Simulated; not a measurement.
The numbers below are computed, except where a source is named.
Exchange energies: the exact (Fock) value of the Kohn-Sham orbitals and density-functional approximations, as 100 (|E| - |E exact|)/|E exact|, negative where the magnitude is too small. Species: Yb+ [Xe] 4f14 6s1; At2+ [Hg] 6p3; Lr2+ [Rn] 5f14 7s1; Al2+ [Ne] 3s1; In+ [Kr] 4d10 5s2. Code: a radial shooting solver on a logarithmic mesh with Libxc functionals. Model: non-relativistic Kohn-Sham, LDA (Slater exchange, Perdew-Wang correlation), spin-polarised, spherical densities, point nucleus. Every spin shell is full or empty, so the densities are truly spherical. Functionals are evaluated on that one density, not self-consistently.

| functional | Yb+ | At2+ | Lr2+ | Al2+ | In+ |
|---|---|---|---|---|---|
| exact (hartree) | -275.625 | -379.676 | -519.379 | -17.6117 | -153.454 |
| LDA | -3.79 | -3.73 | -3.35 | -8.47 | -4.86 |
| PBEsol | -1.63 | -1.78 | -1.58 | -3.63 | -2.25 |
| RPBE | +0.06 | -0.25 | -0.20 | +0.16 | -0.20 |
| PW86 | -0.05 | -0.44 | -0.44 | +0.66 | -0.15 |
| OPTX | +2.00 | +1.94 | +2.23 | +0.04 | +1.24 |
| WC | -0.39 | -0.63 | -0.52 | -1.66 | -0.83 |
| AM05 | -3.56 | -3.54 | -3.19 | -7.28 | -4.52 |
| B86b | +0.29 | -0.03 | +0.01 | +0.17 | +0.03 |
| G96 | +0.73 | +0.44 | +0.51 | +0.16 | +0.38 |
| APBE | +0.55 | +0.21 | +0.23 | +0.70 | +0.35 |
| TPSS | -0.13 | -0.47 | -0.46 | +0.36 | -0.25 |
| revTPSS | -0.65 | -0.92 | -0.85 | -0.27 | -0.89 |
| MVS | +0.25 | +0.05 | +0.04 | -0.15 | +0.08 |

Cost: 5 timed runs behind this needed 0.29 to 0.75 s of wall time each (median 0.63 s), on one thread (processor not recorded).
